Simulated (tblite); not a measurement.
C₅H₉BCl₂.
Atom-mapped SMILES: `[CH3:1][CH2:2]/[C:3]([CH3:4])=[CH:5]\[B:6]([Cl:7])[Cl:8]` (hydrogens: H9, H10, H11 on C1; H12, H13 on C2; H14, H15, H16 on C4; H17 on C5)

Computed with GFN2-xTB (tblite), gas phase: L-BFGS steps from a force-field or distance-geometry start until the largest atomic force falls under 0.01 eV/Å.

Step 12: E = -698.6885 eV
```
atom  x, y, z in Å  |  force x, y, z in eV/Å
C1     -0.8092   -1.7835   -0.1525   -0.016   0.001  -0.015
C2     -0.2829   -0.8192    0.9141    0.020  -0.011   0.016
C3     -0.1428    0.5681    0.3700    0.011  -0.019   0.001
C4     -1.3807    1.4134    0.3720    0.024  -0.016   0.000
C5      1.0111    1.0772   -0.1042    0.009  -0.004  -0.005
B6      2.3816    0.4187   -0.3270   -0.034   0.021   0.013
Cl7     2.6447   -1.2813   -0.4930    0.008   0.003   0.043
Cl8     3.7685    1.4378   -0.5304    0.018   0.018  -0.015
H9     -1.8150   -1.5109   -0.4615   -0.008   0.018  -0.015
H10    -0.8274   -2.7956    0.2438   -0.027   0.012  -0.005
H11    -0.1589   -1.7662   -1.0223    0.002  -0.010  -0.006
H12     0.6812   -1.1813    1.2674    0.006  -0.011   0.007
H13    -0.9796   -0.8080    1.7562    0.030   0.007  -0.006
H14    -1.5950    1.7507   -0.6410   -0.037   0.008   0.013
H15    -2.2382    0.8653    0.7534    0.012   0.029  -0.011
H16    -1.2283    2.3021    0.9830   -0.028  -0.023   0.016
H17     0.9642    2.1245   -0.3918    0.010  -0.024  -0.031
```

Step 13: E = -698.6888 eV
```
atom  x, y, z in Å  |  force x, y, z in eV/Å
C1     -0.8098   -1.7828   -0.1524   -0.017  -0.005  -0.023
C2     -0.2825   -0.8185    0.9138    0.016  -0.032   0.014
C3     -0.1413    0.5678    0.3691   -0.019  -0.010   0.009
C4     -1.3795    1.4123    0.3722   -0.002   0.001  -0.001
C5      1.0118    1.0773   -0.1061   -0.014  -0.010   0.009
B6      2.3810    0.4188   -0.3268    0.004   0.009   0.003
Cl7     2.6453   -1.2822   -0.4898    0.007   0.018   0.044
Cl8     3.7678    1.4389   -0.5307    0.015   0.010  -0.015
H9     -1.8152   -1.5099   -0.4628   -0.006   0.022  -0.011
H10    -0.8293   -2.7951    0.2436   -0.024   0.018  -0.004
H11    -0.1588   -1.7660   -1.0218    0.001  -0.012  -0.006
H12     0.6807   -1.1818    1.2666    0.027  -0.017   0.011
H13    -0.9780   -0.8074    1.7566    0.019   0.013  -0.003
H14    -1.5955    1.7503   -0.6405   -0.029   0.008   0.020
H15    -2.2379    0.8650    0.7536    0.024   0.022  -0.013
H16    -1.2289    2.3009    0.9843   -0.020  -0.027   0.008
H17     0.9630    2.1242   -0.3924    0.017  -0.009  -0.041
```

Step 14: E = -698.6893 eV
```
atom  x, y, z in Å  |  force x, y, z in eV/Å
C1     -0.8107   -1.7819   -0.1527   -0.012  -0.008  -0.024
C2     -0.2817   -0.8183    0.9135    0.010  -0.043   0.005
C3     -0.1398    0.5671    0.3683   -0.041   0.001   0.012
C4     -1.3780    1.4110    0.3723   -0.031   0.018  -0.001
C5      1.0123    1.0772   -0.1081   -0.032  -0.013   0.019
B6      2.3804    0.4191   -0.3267    0.046  -0.004  -0.006
Cl7     2.6462   -1.2828   -0.4851    0.007   0.031   0.044
Cl8     3.7672    1.4403   -0.5313    0.009   0.000  -0.015
H9     -1.8155   -1.5083   -0.4646   -0.003   0.026  -0.005
H10    -0.8320   -2.7942    0.2433   -0.023   0.018  -0.003
H11    -0.1586   -1.7659   -1.0214   -0.001  -0.014  -0.006
H12     0.6807   -1.1828    1.2658    0.043  -0.022   0.011
H13    -0.9756   -0.8064    1.7570    0.005   0.014   0.004
H14    -1.5966    1.7501   -0.6396   -0.016   0.010   0.020
H15    -2.2371    0.8650    0.7535    0.024   0.003  -0.010
H16    -1.2299    2.2989    0.9861   -0.005  -0.022   0.004
H17     0.9620    2.1237   -0.3939    0.021   0.005  -0.048
```

Task: Estimate the geometry and energy of step 15. (The exact step hangs on the optimiser's Hessian estimate; all steps are aligned on step 14, rigid shifts and turns removed.)

Result: E = -698.6899 eV, largest force 0.083 eV/Å
```
atom  x, y, z in Å  |  force x, y, z in eV/Å
C1     -0.8123   -1.7807   -0.1535   -0.002  -0.006  -0.016
C2     -0.2804   -0.8187    0.9131    0.003  -0.042  -0.007
C3     -0.1384    0.5659    0.3672   -0.052   0.014   0.012
C4     -1.3763    1.4094    0.3725   -0.058   0.031   0.001
C5      1.0125    1.0769   -0.1110   -0.040  -0.012   0.026
B6      2.3801    0.4196   -0.3266    0.081  -0.012  -0.011
Cl7     2.6477   -1.2832   -0.4770    0.010   0.043   0.041
Cl8     3.7665    1.4425   -0.5326    0.001  -0.011  -0.015
H9     -1.8161   -1.5053   -0.4675    0.004   0.032   0.002
H10    -0.8366   -2.7925    0.2428   -0.023   0.010  -0.004
H11    -0.1584   -1.7661   -1.0209   -0.005  -0.017  -0.008
H12     0.6815   -1.1847    1.2647    0.050  -0.025   0.006
H13    -0.9721   -0.8045    1.7577   -0.012   0.007   0.012
H14    -1.5986    1.7500   -0.6379    0.001   0.015   0.013
H15    -2.2355    0.8648    0.7533    0.007  -0.029   0.000
H16    -1.2314    2.2957    0.9890    0.015  -0.007   0.001
H17     0.9608    2.1229   -0.3971    0.021   0.013  -0.052
```

The energy changes by -0.0006 eV. The first-order estimate −F·Δx gives -0.0009 eV and the mean of the old and new forces, exact on a quadratic surface, -0.0006 eV. The step makes an angle of 66° with the force vector and moves no atom by more than 0.008 Å.

What follows is the cost of the whole relaxation. The run took 1.8 s on one thread, Arm Neoverse N1 (aarch64), no GPU (shared host).
